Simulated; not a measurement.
Reactions of C3H6BFSi, SMILES `C=C=C([SiH3])BF`.

Gas-phase electronic energies from the program, PBE0-D4/def2-TZVP geometries. CBS: MP2 limit from def2 TZ/QZ plus the TZ coupled-cluster correction, frozen cores. This one scheme is used for every species. DFT in def2-TZVPP. B3LYP here is the variant with VWN-RPA as its local correlation; programs differ in this. Elements past krypton have def2 core potentials. For In, Se outer-core shells are correlated without core-valence functions, which leaves a few kJ/mol of doubt a bond. Scalar relativity is left out up to krypton. Each species was taken in one conformer, which may not be the lowest.

| reaction | B2PLYP (kJ/mol) | B3LYP-D4 (kJ/mol) |
| --- | --- | --- |
| `C=C=C([SiH3])BF` + `FCO[SiH3]` → `FBOCF` + `C=C=C([SiH3])[SiH3]` | -32 | -34 |
| `C=C=C([SiH3])BF` + `OCN[SiH3]` → `OCNBF` + `C=C=C([SiH3])[SiH3]` | -61 | -63 |
| `C=C=C([SiH3])BF` + `N[SiH3]` → `FBN[SiH3]` + `C=C=C[SiH3]` | -92 | -92 |
| `C=C=C([SiH3])BF` + `NBF` → `FBBF` + `C=C=C(N)[SiH3]` | 291 | 286 |
| `C=C=C([SiH3])BF` + `[AlH2][SeH]` → `FB[SeH]` + `C=C=[C]([AlH2])[SiH3]` | 58 | 58 |
| `C=C=C([SiH3])BF` + `N[SiH]([SiH3])[SiH3]` → `N[SiH]([SiH3])BF` + `C=C=C([SiH3])[SiH3]` | 55 | 55 |
| `C=C=C([SiH3])BF` + CH₃NH₂ → `CNBF` + `C=C=C[SiH3]` | -103 | -102 |
| `C=C=C([SiH3])BF` + `FCS` → `FBSCF` + `C=C=C[SiH3]` | -35 | -34 |
| `C=C=C([SiH3])BF` + `C=N` → `C=NBF` + `C=C=C[SiH3]` | -51 | -54 |
| `C=C=C([SiH3])BF` + `[OH][InH2]` → `FB[O][InH2]` + `C=C=C[SiH3]` | -132 | -129 |

Problem. Give the CCSD(T)/CBS values in the same order. (Best estimate.)

Solution. Computed: -34, -62, -91, 289, 58, 54, -100, -35, -43, -132 kJ/mol.

Largest T1 diagnostic: 0.017, for `[OH][InH2]`.

Wall times of runs on species here (5 to 13 atoms): PBE0-D4/def2-TZVPP single point (25 runs), 0.45 to 5 s each; PBE0-D4/def2-TZVP vibrational analysis (21 runs), 11 s to 3.4 min each. They ran on 2 to 4 threads of various AMD EPYC, Arm Neoverse and Intel Xeon processors (where recorded). Some hosts were shared with other jobs. The program was a development build.
